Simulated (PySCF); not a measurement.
# SiGeH3Cl3O4

SiGeH3Cl3O4 is a molecule, neutral, singlet. The structure, one conformer, was relaxed in the gas phase by PBE0-D3(BJ)/def2-SVP. No frequency run checks that it is a minimum.

SMILES: [OH][Ge]([OH])([OH])[O][Si](Cl)(Cl)Cl

| atom | x (Å) | y (Å) | z (Å) |
| --- | --- | --- | --- |
| O1 | -1.036 | -1.929 | -0.474 |
| Ge2 | -0.968 | -0.237 | -0.052 |
| O3 | -1.251 | -0.014 | 1.653 |
| O4 | -2.098 | 0.672 | -1.017 |
| O5 | 0.668 | 0.373 | -0.440 |
| Si6 | 2.152 | -0.092 | 0.015 |
| Cl7 | 2.927 | -1.468 | -1.272 |
| Cl8 | 2.054 | -0.947 | 1.889 |
| Cl9 | 3.383 | 1.525 | 0.096 |
| H10 | -0.972 | -2.080 | -1.425 |
| H11 | -0.515 | -0.350 | 2.182 |
| H12 | -2.041 | 1.622 | -0.861 |

Shieldings: GIAO PBE0/pcSseg-1. Shifts are against computed references at the same level: H TMS (σ 31.27 ppm), Si TMS (σ 352.0 ppm). Core levels by delta-SCF with SCAN, pcX-2 on the ionised atom and pcseg-1 elsewhere, spin-free X2C (2p3/2 is the spin-free 2p value less a third of a first-order spin-orbit splitting); from the vacuum level, for chosen atoms.

Task: Give the NMR and core-level values of the distinct atoms.

Result: 
```csv
atoms,bonded to,σ (ppm),δ (ppm),core level (eV)
O1,1 Ge + 1 H,281.8,-,1s 539.12
Ge2,4 O,1361.5,-,-
O3,1 Ge + 1 H,277.5,-,1s 539.00
O4,1 Ge + 1 H,289.9,-,1s 539.23
O5,1 Ge + 1 Si,181.4,-,1s 538.62
Si6,3 Cl + 1 O,368.0,-16.0,2p3/2 109.98
Cl7,1 Si,786.8,-,-
Cl8,1 Si,784.9,-,-
Cl9,1 Si,794.8,-,-
H10,1 O,29.38,1.89,-
H11,1 O,28.85,2.41,-
H12,1 O,29.47,1.80,-
```

Values are those of this one static structure; atoms that internal rotation interchanges would show their mean in an NMR spectrum.

Task: Which of O1, O3, O4, O5 holds its core electrons tightest, and by how much against the loosest?

Result: O4 (bonded to 1 Ge + 1 H), by 0.61 eV over O5 (bonded to 1 Ge + 1 Si).

Task: By CAM-B3LYP/def2-SVPD (TDDFT singlets, Tamm-Dancoff triplets), where does absorption start?

Result: The lowest singlet lies at 7.63 eV (f 0.003), the strongest of the first 6 at 8.03 eV (f 0.146), the lowest triplet at 7.19 eV.

Shieldings and excitations lack spin-orbit coupling, which matters at and next to atoms heavier than Zn.

The 3 runs behind this took 10 min in all, one thread each of Arm Neoverse V2 on a shared host, launched as `OMP_NUM_THREADS=1 python cluster_run.py task.json out`.
